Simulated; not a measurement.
Results of a calculation; reference values are marked as such.
Task: The mean radii <r> (bohr) of the occupied orbitals of an atom or ion are listed with their occupations. Level of theory: Dirac Kohn-Sham, PBE, spin-unpolarised, spherical densities, point nucleus (a radial shooting solver on a logarithmic mesh with Libxc functionals).

orbital     occ.      <r>
1s1/2          2  0.01528
2s1/2          2  0.06355
2p1/2          2  0.05195
2p3/2          4  0.06125
3s1/2          2   0.1648
3p1/2          2   0.1554
3p3/2          4   0.1721
3d3/2          4   0.1491
3d5/2          6   0.1541
4s1/2          2   0.3499
4p1/2          2   0.3479
4p3/2          4   0.3770
4d3/2          4   0.3703
4d5/2          6   0.3787
4f5/2    2.57143   0.3563
4f7/2    3.42857   0.3600

Name the element and its charge. Open shells, if any, are shared by 2j + 1.

Result: Z = 85, astatine, charge +33: At33+ in [Kr] 4d10 4f6. The 1s radius gives Z: for a bare nucleus <r> = (2 gamma + 1)/(2Z) with gamma = sqrt(1 - (Z/c)^2), 0.01511 bohr for Z = 85, and screening makes it slightly larger (0.01528 here). The occupations add up to 52, and the charge is Z minus that.

The calculation behind this took 0.17 s on one thread (processor not recorded).
